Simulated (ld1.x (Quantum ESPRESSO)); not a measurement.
# radon (Rn), TM: configuration errors across variants

```json
{
  "Element": "Rn (Z = 86)",
  "Generator": "ld1.x (Quantum ESPRESSO) 7.5",
  "Type": "norm-conserving Troullier–Martins (Kleinman–Bylander form)",
  "Functional": "PBE",
  "Relativity": "scalar-relativistic",
  "Frozen core": "[Xe] 4f14",
  "Valence charge": "18",
  "Reference configuration": "5d10 6s2 6p5.5 (charge +0.5)",
  "Partial waves": "6s (bound): rc 1.60 bohr; 6p (bound): rc 2.10 bohr; 5d (bound): rc 1.35 bohr",
  "Local potential": "the d channel",
  "Core correction": "none"
}
```

All-electron excitation energies from the reference (eV): (1) 5d10 6s2 6p6 -4.846; (2) 5d10 6s2 6p5 6.904; (3) 5d10 6s2 6p4 27.286; (4) 5d10 6s1 6p6 21.877; (5) 5d10 6s2 6p3 56.991.

Tests that are not counted but printed errors over 1 eV. “base”: 5d10 6s2 6p2 (solver errors, printed error -18.5 eV); 5d9 6s2 6p6 (solver errors, printed error -180 eV). “wave 6s (bound): rc 1.60 bohr becomes 6s (bound): rc 1.18 bohr”: 5d10 6s2 6p2 (solver errors, printed error -21.2 eV); 5d9 6s2 6p6 (solver errors, printed error -2044 eV). “wave 6s (bound): rc 1.60 bohr becomes 6s (bound): rc 1.40 bohr”: 5d10 6s2 6p2 (solver errors, printed error -18.4 eV); 5d9 6s2 6p6 (solver errors, printed error -2041 eV). “wave 6s (bound): rc 1.60 bohr becomes 6s (bound): rc 1.54 bohr”: 5d10 6s2 6p2 (solver errors, printed error -21.2 eV); 5d9 6s2 6p6 (pseudo-atom not self-consistent, printed error -2569 eV). “wave 6s (bound): rc 1.60 bohr becomes 6s (bound): rc 1.76 bohr”: 5d10 6s2 6p2 (solver errors, printed error -18.4 eV); 5d9 6s2 6p6 (solver errors, printed error -2821 eV).

A true bound ghost makes a file unfit for plane-wave use even where its test errors are small: the radial tests pick states by their node count and pass the ghost by. Where a test does run into it, the solver fails or the error is huge.

Errors AE − PS in meV (a dash: test not solved or not reliable):

```csv
change,(1),(2),(3),(4),(5),bound ghosts
base,+1.9,-4.2,-19,-19,-38,"s, p"
wave 6s (bound): rc 1.60 bohr becomes 6s (bound): rc 1.18 bohr,+1.9,-4.3,-21,+34,-46,"s, p"
wave 6s (bound): rc 1.60 bohr becomes 6s (bound): rc 1.40 bohr,+1.9,-4.2,-20,-26,-41,"s, p"
wave 6s (bound): rc 1.60 bohr becomes 6s (bound): rc 1.54 bohr,+1.9,-4.2,-19,-20,-39,"s, p"
wave 6s (bound): rc 1.60 bohr becomes 6s (bound): rc 1.76 bohr,+1.9,-4.2,-19,-18,-38,"s, p"
wave 6s (bound): rc 1.60 bohr becomes 6s (bound): rc 1.92 bohr,+1.9,-4.2,-19,-19,-38,"s, p"
wave 6s (bound): rc 1.60 bohr becomes 6s (bound): rc 2.00 bohr,+1.9,-4.2,-19,-22,-38,"s, p"
wave 6s (bound): rc 1.60 bohr becomes 6s (bound): rc 2.24 bohr,+1.9,-4.2,-19,-34,-37,"s, p"
wave 6s (bound): rc 1.60 bohr becomes 6s (bound): rc 2.44 bohr,+1.9,-4.1,-18,-57,-33,"s, p"
```

Give the same row for: wave 6s (bound): rc 1.60 bohr becomes 6s (bound): rc 1.08 bohr.

+1.8, -4.3, -21, -28, -47; bound ghosts: s, p. Not counted: 5d10 6s2 6p2 (solver errors, printed error -91.5 eV); 5d9 6s2 6p6 (solver errors, printed error -2577 eV).

Cost: 10 timed runs behind this needed 2 to 3.5 s of wall time each (median 2.4 s), on one thread (processor not recorded).
